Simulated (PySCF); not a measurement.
**Removing an electron from trimethoxymethane**

Compound: trimethoxymethane, C4H10O3.
Z-matrix (Å and degrees, PBE0-D3(BJ)/def2-SVP geometry), rows numbered from 1:
```
C 
O   1  1.3995
C   2  1.3936  1  114.20
O   3  1.3711  2  112.73  1   -68.51
C   4  1.4110  3  115.22  2   -64.37
O   3  1.3732  2  107.89  1   170.28
C   6  1.4006  3  115.12  2   -61.55
H   1  1.1072  2  111.61  3   -59.65
H   1  1.0984  2  107.54  3  -178.58
H   1  1.1036  2  111.86  3    61.67
H   3  1.1141  2  109.50  1    48.67
H   5  1.1011  4  111.32  3   -70.25
H   5  1.1024  4  111.36  3    51.18
H   5  1.0978  4  106.71  3   170.39
H   7  1.1075  6  111.40  3   -57.02
H   7  1.1017  6  111.82  3    64.57
H   7  1.0982  6  107.22  3  -175.50
```

Level: B3LYP/def2-SVPD (PySCF). Frontier orbitals with their largest atomic shares (Löwdin; up to four atoms above 4 %):

```json
{"orbital": "HOMO−3", "ε (eV)": "-8.98", "main atoms": "O4 27 %, O6 15 %, O2 13 %, C5 11 %"}
{"orbital": "HOMO−2", "ε (eV)": "-7.97", "main atoms": "O2 42 %, O4 17 %, C1 10 %, C5 6 %"}
{"orbital": "HOMO−1", "ε (eV)": "-7.87", "main atoms": "O6 30 %, O4 18 %, O2 17 %, C7 8 %"}
{"orbital": "HOMO", "ε (eV)": "-7.68", "main atoms": "?"}
{"orbital": "LUMO", "ε (eV)": "0.42", "main atoms": "C1 18 %, C7 12 %, C5 8 %, H8 7 %"}
{"orbital": "LUMO+1", "ε (eV)": "0.91", "main atoms": "C7 19 %, C1 11 %, H17 10 %, H15 9 %"}
{"orbital": "LUMO+2", "ε (eV)": "1.07", "main atoms": "C5 22 %, H14 13 %, H12 11 %, H13 8 %"}
```

Problem. What vertical ionisation energy does ΔSCF give, and how far is −ε(HOMO) from it?

Solution. ΔSCF: 9.83 eV (949 kJ/mol; threshold wavelength 126 nm); ⟨S²⟩ of the doublet left behind is 0.754, against 0.75 for a pure doublet. −ε(HOMO) is 7.68 eV, 2.15 eV below it. In exact Kohn–Sham theory the two would be equal; B3LYP (global hybrid, 20 % exact exchange) falls short of its own ΔSCF value by 22 %.

Problem. On which atoms does the HOMO lie?

Solution. O4 (ether oxygen) 28 %, O6 (ether oxygen) 26 %, O2 (ether oxygen) 16 %, C5 (methoxy carbon) 6 %, so no atom holds as much as 40 %. The HOMO−1 lies 0.19 eV lower.

Problem. What kinetic energy would electrons from this vertical process carry with He II light (40.814 eV)?

Solution. 40.81 − 9.83 = 30.98 eV.

Problem. What total energies stand behind the ΔSCF value?

Solution. E(N) = -383.83019 Eh and E(N − 1) = -383.46887 Eh at the same geometry, 0.36132 Eh apart.

Problem. How many of the 10 lowest singlet excitations (vertical TDDFT, same level) lie below the ionisation energy?

Solution. All 10; they run from 7.23 to 8.24 eV.

Problem. With α = 66.1 au, estimate the like-pair dispersion coefficient by London's formula C6 = (3/4)α²I.

Solution. I = 0.3613 Eh, so C6 ≈ 1180 au, a rough estimate.

One conformer (not necessarily the lowest) at the PBE0-D3(BJ)/def2-SVP geometry, without solvent, vibrations or thermal averaging.

Timing: the TDDFT B3LYP/def2-SVPD run behind this (17 atoms in its input) took 3.1 min of wall time on one thread (processor not recorded).
